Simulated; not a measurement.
A set of 12 reactions (ligand exchange), with CCSD(T)/CBS values in kJ/mol:

```json
{"reaction": "`[F][GeH2][SiH3]` + `C=NCO` → `C=NCO[SiH3]` + `[F][GeH3]`", "ΔE": "-75.5"}
{"reaction": "`C[CH]([AlH2])[SiH2]F` + `N[SiH3]` → `[AlH2][NH][SiH3]` + `CC[SiH2]F`", "ΔE": "-92.2"}
{"reaction": "`B[SiH2]C(F)Cl` + `[NH2][AlH2]` → `B[NH][AlH2]` + `FC([SiH3])Cl`", "ΔE": "-148.5"}
{"reaction": "`C=C(Cl)[SiH2][SiH3]` + `[CH2]1[NH][AlH]1` → `[SiH3][SiH2][N]1[CH2][AlH]1` + `C=CCl`", "ΔE": "-63.6"}
{"reaction": "`C[CH]([AlH2])[SiH2]F` + H–F → `F[SiH2]F` + `C[CH2][AlH2]`", "ΔE": "-115.6"}
{"reaction": "`OC[SiH](O)F` + `O[SiH](O)S` → `O[SiH](O)S[SiH](O)F` + CH₃OH", "ΔE": "-91.1"}
{"reaction": "`[SiH3]C[SiH]1CO1` + `CN[SiH3]` → `CN([SiH3])[SiH3]` + `C[SiH]1CO1`", "ΔE": "-51.4"}
{"reaction": "`OCOC[SiH3]` + `[OH][Sc]([F])[F]` → `[F][Sc]([F])[O][SiH3]` + `COCO`", "ΔE": "-133.2"}
{"reaction": "`BCBF` + `CNCF` → `BN(C)CF` + `CBF`", "ΔE": "-130.8"}
{"reaction": "`N=[C](S)[GeH3]` + HCl → `[Cl][GeH3]` + `N=CS`", "ΔE": "-82.7"}
{"reaction": "`C=C(F)[SiH2][AlH2]` + `OCS[SiH3]` → `[AlH2][O]CS[SiH3]` + `C=C(F)[SiH3]`", "ΔE": "-158.5"}
{"reaction": "`[CH3][Zn][Te][GeH2][F]` + NH₃ → `[NH2][GeH2][F]` + `[CH3][Zn][TeH]`", "ΔE": "67.2"}
```

Computed with an electronic-structure code on PBE0-D4/def2-TZVP structures; ΔE is electronic, products minus reactants. CCSD(T)/CBS adds triple-zeta CCSD(T) − MP2 to the extrapolated MP2 energy (def2 sets, frozen cores). This one scheme is used for every species. DFT in def2-TZVPP. B3LYP here is the variant with VWN-RPA as its local correlation; programs differ in this. def2 core potentials past Kr. For Ge, Sc, Te outer-core shells are correlated without core-valence functions, which leaves a few kJ/mol of doubt a bond. Scalar relativity is left out up to krypton. One conformer a species, not always the lowest. Close contacts that the SMILES don't draw, and that count in the energies: F···Al 2.07 Å in `C[CH]([AlH2])[SiH2]F`; S···Al 2.50 Å in `[AlH2][O]CS[SiH3]`.

**Question.** Give the mean, mean absolute and largest difference (level minus CCSD(T)/CBS, kJ/mol) for: r2SCAN-D4, PBE0-D4, B3LYP-D4, ωB97X-V, ωB97M-V, B2PLYP, r2SCAN, HF/def2-TZVPP, MP2/def2-TZVPP, SCS-MP2/def2-TZVPP, HF/def2-QZVPP, MP2/def2-QZVPP, MP2/CBS(def2), CCSD/CBS(def2). (Best estimate.)

**Answer.** The program gave:
| level | mean | mean absolute | largest |
| --- | --- | --- | --- |
| r2SCAN-D4 | 0.3 | 2.8 | -6.4 |
| PBE0-D4 | 4.8 | 6.5 | 12.3 |
| B3LYP-D4 | -2.1 | 2.7 | -7.9 |
| ωB97X-V | -0.1 | 3.3 | -10.6 |
| ωB97M-V | -0.4 | 3.4 | -9.1 |
| B2PLYP | -4.5 | 5.2 | -16.0 |
| r2SCAN | 0.1 | 2.8 | -7.7 |
| HF/def2-TZVPP | -14.1 | 16.9 | -46.5 |
| MP2/def2-TZVPP | -4.1 | 4.1 | -11.5 |
| SCS-MP2/def2-TZVPP | -6.1 | 6.4 | -11.0 |
| HF/def2-QZVPP | -15.0 | 17.6 | -48.2 |
| MP2/def2-QZVPP | -3.6 | 3.9 | -11.9 |
| MP2/CBS(def2) | -2.7 | 3.8 | -11.3 |
| CCSD/CBS(def2) | -1.4 | 2.7 | -6.7 |

The largest T1 diagnostic in the set is 0.017, for `[OH][Sc]([F])[F]` (customary mark 0.02).

CCSD(T)/CBS is a level of theory with its own doubt, and the functionals carry their triple-zeta basis error, so these figures describe this set and don't rank the functionals.

Wall times of runs on species here (2 to 13 atoms): PBE0-D4/def2-TZVPP single point (47 runs), 0.15 to 6 s each on 2 to 4 threads, plus one NVIDIA H100 GPU for 2 of the runs; r2SCAN-D4/def2-TZVPP single point (47 runs), 0.5 to 7.5 s each on 2 to 4 threads, plus one NVIDIA H100 GPU for 2 of the runs; wB97X-V/def2-TZVPP single point (47 runs), 0.4 to 12 s each on 2 to 4 threads, plus one NVIDIA H100 GPU for 2 of the runs; CCSD(T)/def2-QZVPP single point (13 runs), 0.75 to 87 s each on 2 to 4 threads, plus one NVIDIA H100 GPU for 5 of the runs; PBE0-D4/def2-TZVP relaxation (47 runs), 0.65 s to 2.4 min each on 2 to 4 threads, plus one NVIDIA H100 GPU for 3 of the runs; PBE0-D4/def2-TZVP vibrational analysis (34 runs), 1.2 s to 3 min each on 2 to 4 threads, plus one NVIDIA H100 GPU for 2 of the runs. They ran on various AMD EPYC, Arm Neoverse and Intel Xeon processors (where recorded). Some hosts and some GPUs were shared, and the program was a development build.
